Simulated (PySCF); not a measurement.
`[PH3]->[Zr](<-[PH3])([Cl])([Cl])([Cl])[Cl]`, Cl4H6P2Zr: shieldings with and without spin–orbit coupling

Geometry (Å), atoms numbered from 1 in this order:
```xyz
13

Zr   -1.0358   -0.0507   -0.9923
P    -0.7625   -0.4353    1.8060
H    -1.4995    0.4110    2.6712
H     0.5129   -0.2822    2.4115
H    -1.1002   -1.6943    2.3622
Cl   -0.7102    0.3549   -3.2909
P     1.7568    0.4602   -0.8556
H     2.4219    0.3993    0.3978
H     2.2244    1.7324   -1.2695
H     2.6411   -0.3664   -1.5927
Cl   -3.3101   -0.5065   -0.5731
Cl   -0.9666    2.2068   -0.1605
Cl   -0.1418   -2.2814   -0.8920
```

[PySCF 2.14.0: GIAO shieldings; PBE0/pcSseg-1 (x2c-TZVPall-2c with s functions decontracted on Zr, pcSseg-1 with s functions decontracted on Cl, pcSseg-1 with s functions decontracted on P), gas phase, Gaussian nuclear model, PBE0-D3(BJ)/def2-SVP geometry]

Equivalent atoms are averaged.

Isotropic shieldings, spin-free X2C:
```tsv
atoms	σ (ppm)
Zr1	1079
Cl6/Cl11	348.9
Cl12/Cl13	516.9
P2/P7	506.6
H3/H4/H5/H8/H9/H10	27.89
```

Q: Give the shieldings of the two-component calculation and the changes.

A: 
| atoms | place against the nearest atom past Zn | spin change | σ, full (ppm) |
| --- | --- | --- | --- |
| Zr1 | itself | +380 | 1459 |
| Cl6/Cl11 | bonded | +35.1 | 384.0 |
| Cl12/Cl13 | bonded | +36.0 | 552.9 |
| P2/P7 | bonded | +19.5 | 526.1 |
| H3/H4/H5/H8/H9/H10 | 2 bonds away | +0.16 | 28.04 |

Spin change: spin–orbit X2C less spin-free X2C; at a heavy nucleus it also holds the spin-dependent field terms, which shield all compounds of the element alike (a few ppm at F already). At H3/H4/H5/H8/H9/H10 (2 bonds away): shielded by 0.16 ppm, so its chemical shift falls against a spin-free estimate.

Q: How much does spin–orbit coupling lower the total energy, and what happens to the HOMO–LUMO gap?

A: With screened-nuclear spin–orbit coupling the energy falls by 5.2 eV, nearly all of it in the cores of the heavy atoms; the gap goes from 5.81 to 5.78 eV.

Run times: of two timed runs behind this (inputs of 13 atoms), the shorter took 3.9 min of wall time and the longer 15 min, on one thread of Arm Neoverse V1. The hosts were shared, so the times are rough.
